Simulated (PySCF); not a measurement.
Ranking problems on computed properties.

Each SMILES stands for a single optimised conformer of the isolated species (atoms past krypton carry core potentials, spin–orbit coupling is left out). Electronic properties by PySCF.

Dipoles, sizes and rotational constants follow the conformer. The torsions of the flexible species, by atom-mapped SMILES:
- `[CH3:1][N+:2]([CH3:3])([CH3:4])[AlH2-:5][CH:6]([F:7])[F:8]`: C1–N2–Al5–C6 -61°, N2–Al5–C6–F7 -61°
- `[CH:1]#[C:2]/[C:3](=[CH:4]/[CH2:5][F:6])[O:7][C:8](=[CH2:9])[CH3:10]`: C3–C4–C5–F6 138°, C2–C3–O7–C8 61°, C3–O7–C8–C9 19°

(1) Rank by smallest rotational constant, highest first (PBE0-D3(BJ)/def2-SVP).
A. `C[N+](C)(C)[AlH2-][CH](F)F`
B. `C#C/C(=C/CF)OC(=C)C`
C. `CC#[N]->[Cu][OH]`
D. `[pH]1[pH][pH][pH][pH]1`

(2) Give the two extremes of that set in cm⁻¹.

(3) Rank by static isotropic polarisability, lowest first (B3LYP/def2-SVPD at PBE0-D3(BJ)/def2-SVP geometries).
A. `P1PPPP1`
B. `C[N+](C)(C)[AlH2-][CH](F)F`
C. `[H][Ru+]1234(<-[C-]#[O+])(<-[C-]#[O+])<-[cH]5[cH]->1[cH]->2[c-]->3(C)[cH]->45`
D. `CC#[N]->[Cu][OH]`

(4) By how much do the two ends of that ranking differ?

(5) Rank by lowest singlet excitation, highest first (TDDFT B3LYP/def2-SVPD at PBE0-D3(BJ)/def2-SVP geometries).
A. `CC#[N]->[Cu][OH]`
B. `[H][Ru+]1234(<-[C-]#[O+])(<-[C-]#[O+])<-[cH]5[cH]->1[cH]->2[c-]->3(C)[cH]->45`
C. `C[N+](C)(C)[AlH2-][CH](F)F`
D. `[pH]1[pH][pH][pH][pH]1`

(6) By how much do the two ends of that ranking differ?

(7) Rank by HOMO–LUMO gap, highest first (B3LYP/def2-SVPD at PBE0-D3(BJ)/def2-SVP geometries).
A. `C[N+](C)(C)[AlH2-][CH](F)F`
B. `[pH]1[pH][pH][pH][pH]1`
C. `[H][Ru+]1234(<-[C-]#[O+])(<-[C-]#[O+])<-[cH]5[cH]->1[cH]->2[c-]->3(C)[cH]->45`
D. `CC#[N]->[Cu][OH]`

## Answers

(1) C (1.159 GHz), A (1.056 GHz), D (0.911 GHz), B (0.664 GHz).

(2) `C#C/C(=C/CF)OC(=C)C`: 0.0221 cm⁻¹; `CC#[N]->[Cu][OH]`: 0.0387 cm⁻¹.

(3) D (65.5 au), B (89.6 au), C (128.1 au), A (132.0 au).

(4) By 66.5 au, between `[pH]1[pH][pH][pH][pH]1` and `CC#[N]->[Cu][OH]`.

(5) C (6.10 eV), D (4.42 eV), B (4.23 eV), A (3.66 eV).

(6) By 2.44 eV, between `C[N+](C)(C)[AlH2-][CH](F)F` and `CC#[N]->[Cu][OH]`.

(7) A (6.86 eV), C (5.53 eV), B (5.36 eV), D (4.63 eV).

Wall times with 9 to 20 atoms in the input: TDDFT B3LYP/def2-SVPD (4 runs), 52 s to 7.1 min each; PBE0-D3(BJ)/def2-SVP geometry optimisation (4 runs), 41 s to 21 min each. They ran on one thread of various Arm Neoverse and Intel Xeon processors. Each time covers all that its run computed. The hosts were shared, so the times are rough.
